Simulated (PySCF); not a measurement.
C2H9GaS, singlet, geometry from GFN2-xTB (such geometries of metal compounds can be far from the true shape), with bond 12-11 at 1.8 times its length; SA2-CASSCF(2,3)/STO-3G (PySCF).

PySCF was given this input:
```python
from pyscf import gto, scf, mcscf
import numpy

mol = gto.Mole()
mol.atom = '''
    Ga    0.612736    0.201795   -0.167995
    H     1.519785   -0.996075   -0.653804
    C     0.936621    0.970869    1.671440
    H     1.808870    1.631380    1.691229
    H     1.109152    0.192065    2.420964
    H     0.079739    1.567579    2.004619
    C    -0.378891    1.216187   -1.626768
    H     0.285497    1.953397   -2.086916
    H    -1.229935    1.780514   -1.225776
    H    -0.752896    0.586776   -2.442592
    S    -1.350744   -1.475115    0.377745
    H    -3.029781    0.138597   -0.187458
    H    -1.265978   -1.913169   -0.875584
'''
mol.basis = 'sto-3g'
mol.charge = 0
mol.spin = 0
mol.verbose = 4
mol.build()

mf = scf.RHF(mol)
mf.kernel()
mc = mcscf.CASSCF(mf, 3, 2)
mc.fix_spin_(ss=0.0)
mc = mc.state_average_([0.5, 0.5])
mc.kernel()
```

What the program printed (banner, timings and long lists left out):

```
PySCF version 2.14.0

[INPUT] verbose = 4
[INPUT] num. atoms = 13
[INPUT] num. electrons = 68
[INPUT] charge = 0
[INPUT] spin (= nelec alpha-beta = 2S) = 0
[INPUT] symmetry False subgroup None
[INPUT] Mole.unit = angstrom
[INPUT] Symbol           X                Y                Z      unit          X                Y                Z       unit  Magmom
[...]
nuclear repulsion = 347.499665110706
number of shells = 28
number of NR pGTOs = 138
number of NR cGTOs = 46
basis = sto-3g
ecp = {}

******** <class 'pyscf.scf.hf.RHF'> ********
method = RHF
initial guess = minao
damping factor = 0
level_shift factor = 0
DIIS = <class 'pyscf.scf.diis.CDIIS'>
diis_start_cycle = 1
diis_space = 8
diis_damp = 0
SCF conv_tol = 1e-09
SCF conv_tol_grad = None
SCF max_cycles = 50
direct_scf = True
direct_scf_tol = 1e-13
Set gradient conv threshold to 3.16228e-05
Initial guess from minao.
init E= -2370.88026193139
[...]
cycle= 1 E= -2373.62854081494  delta_E= -2.75  |g|= 0.598  |ddm|= 3.89

WARN: HOMO 0.147507682968263 == LUMO 0.147879017585377

cycle= 2 E= -2372.18172883589  delta_E= 1.45  |g|= 1.56  |ddm|= 3.31
[...]
cycle= 3 E= -2373.78640134247  delta_E= -1.6  |g|= 0.367  |ddm|= 3.26
[...]
cycle= 4 E= -2373.82243813762  delta_E= -0.036  |g|= 0.245  |ddm|= 0.463
[...]
cycle= 5 E= -2373.84860202176  delta_E= -0.0262  |g|= 0.16  |ddm|= 0.307
[...]
cycle= 6 E= -2373.86181779371  delta_E= -0.0132  |g|= 0.0807  |ddm|= 0.26
[...]
cycle= 7 E= -2373.86547097877  delta_E= -0.00365  |g|= 0.0394  |ddm|= 0.145
[...]
cycle= 8 E= -2373.86667291385  delta_E= -0.0012  |g|= 0.00978  |ddm|= 0.115
[...]
cycle= 9 E= -2373.86681837044  delta_E= -0.000145  |g|= 0.00268  |ddm|= 0.0525
[...]
cycle= 10 E= -2373.86684008814  delta_E= -2.17e-05  |g|= 0.00203  |ddm|= 0.0288
[...]
cycle= 11 E= -2373.86684435777  delta_E= -4.27e-06  |g|= 0.000628  |ddm|= 0.00917
[...]
cycle= 12 E= -2373.86684560806  delta_E= -1.25e-06  |g|= 0.000281  |ddm|= 0.00665
[...]
cycle= 13 E= -2373.86684593444  delta_E= -3.26e-07  |g|= 0.000138  |ddm|= 0.00307
[...]
cycle= 14 E= -2373.8668460204  delta_E= -8.6e-08  |g|= 6.57e-05  |ddm|= 0.00179
[...]
cycle= 15 E= -2373.86684603225  delta_E= -1.19e-08  |g|= 3.07e-05  |ddm|= 0.000648
[...]
cycle= 16 E= -2373.86684603449  delta_E= -2.24e-09  |g|= 1.61e-05  |ddm|= 0.000248
[...]
cycle= 17 E= -2373.86684603518  delta_E= -6.86e-10  |g|= 9.35e-06  |ddm|= 0.00012
[...]
Extra cycle  E= -2373.86684603533  delta_E= -1.56e-10  |g|= 7.59e-06  |ddm|= 3.5e-05
converged SCF energy = -2373.86684603533

******** <class 'pyscf.mcscf.addons.StateAverageCASSCF'> ********
CAS (1e+1e, 3o), ncore = 33, nvir = 10
max_cycle_macro = 50
max_cycle_micro = 4
conv_tol = 1e-07
conv_tol_grad = None
orbital rotation max_stepsize = 0.02
orbital rotation threshold for CI restart = 0.01
augmented hessian ah_max_cycle = 30
augmented hessian ah_conv_tol = 1e-12
augmented hessian ah_linear dependence = 1e-14
augmented hessian ah_level shift = 1e-08
augmented hessian ah_start_tol = 2.5
augmented hessian ah_start_cycle = 3
augmented hessian ah_grad_trust_region = 3
kf_trust_region = 3
kf_interval = 4
ci_response_space = 4
ci_grad_trust_region = 3
with_dep4 0
natorb = False
canonicalization = True
sorting_mo_energy = False
ao2mo_level = 2
internal_rotation = False
******** <class 'pyscf.mcscf.addons.StateAverageSpinPenaltyFCISolver'> ********
max. cycles = 50
conv_tol = 1e-08
davidson only = True
linear dependence = 1e-12
level shift = 0.001
max iter space = 12
nroots = 2
pspace_size = 400
spin = None
State-average over 2 states with weights [0.5, 0.5]
CASCI E = -2373.83323885551  S^2 = 0.0000000
Set conv_tol_grad to 0.000316228
macro iter   1 ( 21 JK    4 micro), CASSCF E = -2373.91363962850  dE = -8.04007730e-02  S^2 = 0.0000000
               |grad[o]|=0.334  |ddm|=0.466  |maxRot[o]|=0.207
macro iter   2 ( 21 JK    4 micro), CASSCF E = -2373.94749269401  dE = -3.38530655e-02  S^2 = 0.0000000
               |grad[o]|=0.216  |ddm|=0.162  |maxRot[o]|=0.159
macro iter   3 ( 19 JK    4 micro), CASSCF E = -2373.95226093151  dE = -4.76823750e-03  S^2 = 0.0000000
               |grad[o]|=0.0621  |ddm|=0.122  |maxRot[o]|=0.117
macro iter   4 ( 17 JK    4 micro), CASSCF E = -2373.95258459951  dE = -3.23667999e-04  S^2 = 0.0000000
               |grad[o]|=0.00779  |ddm|=0.011  |maxRot[o]|=0.173
macro iter   5 ( 15 JK    4 micro), CASSCF E = -2373.95284194462  dE = -2.57345108e-04  S^2 = 0.0000000
               |grad[o]|=0.00694  |ddm|=0.042  |maxRot[o]|=0.126
macro iter   6 ( 13 JK    4 micro), CASSCF E = -2373.95287329652  dE = -3.13519017e-05  S^2 = 0.0000000
               |grad[o]|=0.00214  |ddm|=0.0172  |maxRot[o]|=0.0561
macro iter   7 (  8 JK    3 micro), CASSCF E = -2373.95287506949  dE = -1.77296852e-06  S^2 = 0.0000000
               |grad[o]|=0.000514  |ddm|=0.00358  |maxRot[o]|=0.0128
macro iter   8 (  3 JK    1 micro), CASSCF E = -2373.95287515610  dE = -8.66161827e-08  S^2 = 0.0000000
               |grad[o]|=0.000125  |ddm|=0.000541  |maxRot[o]|=0.00158
1-step CASSCF converged in   8 macro (117 JK  28 micro) steps
CASSCF canonicalization
Density matrix diagonal elements [0.99752425 0.50001925 0.5024565 ]
CASSCF energy = -2373.95287515610
CASCI E = -2373.95287515610  E(CI) = -1.40098960012438  S^2 = 0.0000000
CASCI state-averaged energy = -2373.9528751561
CASCI energy for each state
  State 0 weight 0.5  E = -2374.04090959768 S^2 = 0.0000000
  State 1 weight 0.5  E = -2373.86484071453 S^2 = 0.0000000
```
